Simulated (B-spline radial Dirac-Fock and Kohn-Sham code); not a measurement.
**Th⁴³⁺: scattering cross sections and density moments**

System: thorium as Th⁴³⁺ in the configuration [Kr] 4d10 4f1.

The run's input, task.json:

```json
{"items": [{
  "Z": 90,
  "q": 43,
  "cfg": [[1, 0, 2], [2, 0, 2], [2, 1, 6], [3, 0, 2], [3, 1, 6], [3, 2, 10], [4, 0, 2], [4, 1, 6], [4, 2, 10], [4, 3, 1]],
  "A": 232,
  "rrms": 5.7848,
  "do": ["scatter"],
  "s": [0.0, 0.04, 0.05, 0.07, 0.08, 0.11, 0.14, 0.17, 0.22, 0.27, 0.34, 0.43, 0.55, 0.69, 0.87, 1.1, 1.39, 1.76, 2.22, 2.8, 3.53, 4.46, 5.64],
  "pz": [0, 0.1, 0.14, 0.2, 0.29, 0.41, 0.58, 0.83, 1.2, 1.7, 2.4, 3.4, 4.8, 6.9, 9.8, 14.0, 20.0, 28.0, 40.0, 57.0, 81.0],
  "hv_scatter": [1000, 2000, 8047.8, 10000, 17479.3, 20000, 50000, 500000]
}]}
```

Command: `python xray_run.py task.json out`

Calculated with an atomic code on a B-spline grid, using relativistic Hartree-Fock (Dirac-Fock) wave functions, averaged over the configuration.

* Sum of ⟨r⟩: 9.323 bohr
* Sum of ⟨r²⟩: 2.802 bohr²
* Sum of ⟨1/r⟩: 687.02 per bohr
* Langevin diamagnetic susceptibility: -2.22 × 10⁻⁶ cm³/mol
* Lamb shielding (α²/3)Σ⟨1/r⟩: 12190 ppm

Coherent scattering is the Thomson cross section weighted by f₀², without anomalous dispersion; incoherent scattering is Klein-Nishina weighted by S. The Lamb formula is the non-relativistic shielding expression. Electron correlation is left out. A dash stands where the photon energy is too low for the impulse approximation behind that column.

```csv
hν (keV),coherent (b),incoherent (b),incoherent per electron (b)
1,1465,–,–
2,1453,–,–
8.0478,1237,–,–
10,1138,–,–
17.4793,777.9,5.847,0.124
20,683.8,6.804,0.145
50,229.4,13.76,0.293
500,4.605,12.91,0.275
```

Incoherent scattering overtakes coherent scattering between 50 and 500 keV.
